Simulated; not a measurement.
H3AlN, SMILES `[NH+][AlH2]` (charge 1, multiplicity 3).

Z-matrix (Å, degrees):
```
Al
H 1 1.5582
H 1 1.5582 2 149.71
N 1 1.9834 2 105.16 3 -179.98
H 4 1.0297 3 147.79 1 179.97
```
Charge +1, spin multiplicity 3.

### Question
Give the CASSCF energy and the corrected energy for frozen-core fic-MRCISD+Q@CASSCF(2e,2o)/cc-pVTZ // PBE0-D3(BJ)/def2-TZVP.

### Answer

* **CASSCF energy**: -297.8169 Ha
* **corrected energy**: -298.0655 Ha
* **weight of the reference**: 0.919
